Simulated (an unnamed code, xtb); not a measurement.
# C5H9BO2: 10 structures ranked

10 gas-phase structures of C5H9BO2, from a drawn sample of its isomers (lower ones may exist). Each was relaxed with GFN2-xTB; where two conformers were screened, the lower at r2SCAN-D4/def2-SVP is listed:

A. `B[C@@H]1C[C@H](C=O)CO1`, a singlet
B. `B[C@@H]1COC[C@H]1C=O`, a singlet
C. `B[C@@]1(C=O)CCOC1`, a singlet
D. a singlet given by its coordinates
E. a singlet given by its coordinates
F. `B[C@@H]1CO[C@H](C=O)C1`, a singlet
G. `B[C@@H]1CO[C@@H](C=O)C1`, a singlet
H. `B[C@@H]1CC[C@@H](C=O)O1`, a singlet
I. `B[C@@]1(C=O)CCCO1`, a singlet
J. `B[C@@H]1CCO[C@H]1C=O`, a singlet

E (Å):

| atom | x (Å) | y (Å) | z (Å) |
| --- | --- | --- | --- |
| C | 1.6226 | -1.6087 | 0.0410 |
| C | 2.0230 | -2.3628 | 1.3152 |
| C | 2.5588 | -1.2492 | 2.2163 |
| C | 1.2185 | -0.2506 | 0.6327 |
| C | -0.2761 | -0.3484 | 0.6995 |
| B | 0.2389 | -2.1282 | -0.6868 |
| O | 1.8125 | -0.0770 | 1.9075 |
| O | -0.8025 | -1.2453 | 0.0487 |
| H | 0.1581 | -1.8209 | -1.8310 |
| H | -0.0834 | -3.2507 | -0.4885 |
| H | 2.4902 | -1.5041 | -0.6108 |
| H | 1.1461 | -2.8215 | 1.7752 |
| H | 2.7656 | -3.1348 | 1.1330 |
| H | 3.6208 | -1.0570 | 2.0105 |
| H | 2.4347 | -1.4533 | 3.2818 |
| H | 1.4742 | 0.6102 | -0.0050 |
| H | -0.8791 | 0.3330 | 1.2973 |

Close contacts (Å): C1–C2 1.53, C1–C4 1.54, C1–B6 1.65, C2–C3 1.53, C3–O7 1.42, C4–C5 1.50, C4–O7 1.42, C5–O8 1.23, B6–O8 1.55, C1–H11 1.09, C2–H12 1.09, C2–H13 1.09, C3–H14 1.10, C3–H15 1.09, C4–H16 1.10, C5–H17 1.09, B6–H9 1.19, B6–H10 1.18.

D (Å):

```xyz
17

C     1.1558    0.3492    1.2782
C     1.5726    1.6094    0.5091
C     3.1281    0.1020   -0.1711
C     2.0760   -0.7102    0.6352
C     1.1486   -1.4960   -0.2133
B    -0.3631   -0.2065    0.9700
O     2.9491    1.4402    0.1981
O    -0.0550   -1.2814   -0.0998
H    -0.8531   -0.8096    1.8689
H    -1.1190    0.5577    0.4706
H     1.3980    0.4822    2.3324
H     0.9944    1.7074   -0.4213
H     1.4771    2.5280    1.0856
H     4.1564   -0.1790    0.0632
H     2.9607   -0.0295   -1.2528
H     2.5645   -1.3728    1.3539
H     1.4996   -2.2458   -0.9244
```

Close contacts (Å): C1–C2 1.53, C1–C4 1.54, C1–B6 1.65, C2–O7 1.42, C3–C4 1.55, C3–O7 1.40, C4–C5 1.48, C5–O8 1.23, B6–O8 1.55, C1–H11 1.09, C2–H12 1.10, C2–H13 1.09, C3–H14 1.09, C3–H15 1.10, C4–H16 1.09, C5–H17 1.09, B6–H9 1.19, B6–H10 1.19.

Q: Make a reasoned guess at their ranking by r2SCAN-D4/def2-SVP single-point energy.

A: Calculated order at r2SCAN-D4/def2-SVP: E (0.0), D (0.0), C (14.9), I (16.3), G (17.0), H (17.1), J (17.2), F (18.2), B (18.2), A (18.5) kcal/mol. Less than 1 kcal/mol parts E and D; I and G; G and H; H and J; F and B; B and A, so the order within those pairs means little.

Energies above the lowest of each column, in kcal/mol; the last columns are at B3LYP/def2-SVP geometries and were run for some of them only (a dash: not run or not comparable):

```
structure  GFN2-xTB  HF/STO-3G  r2SCAN-D4/def2-SVP  B3LYP/def2-SVP  CCSD(T)/def2-SVP + ΔMP2/def2-TZVPP
        E       0.1        0.0                 0.0             0.0                                 0.0
        D       0.0        0.9                 0.0             0.7                                 0.9
        C      19.0       35.6                14.9            13.5                                13.6
        I      19.2       34.8                16.3            13.1                                14.0
        G      20.9       34.2                17.0               –                                   –
        H      21.3       33.3                17.1               –                                   –
        J      20.6       35.3                17.2               –                                   –
        F      21.0       34.6                18.2               –                                   –
        B      20.6       34.7                18.2               –                                   –
        A      21.3       34.5                18.5               –                                   –
```

Every level run on E puts it lowest or level with the lowest. Some further structures that were screened fall inside this span and aren't listed. Flexible structures stand in one conformer each, not always the lowest. Frequencies (GFN2-xTB) were run for C, D, E, I alone. ΔMP2 is the change of the MP2 energy from the smaller to the larger basis.

Over these structures GFN2-xTB departs from r2SCAN-D4/def2-SVP by 1.1 kcal/mol on average once a common shift is removed. The r2SCAN-D4/def2-SVP energy: about 2.3 s on a shared host (unnamed code).

Hardware for the timed runs behind this: 2 threads of Intel Xeon 6975P-C (Granite Rapids). The machines were shared with other jobs.
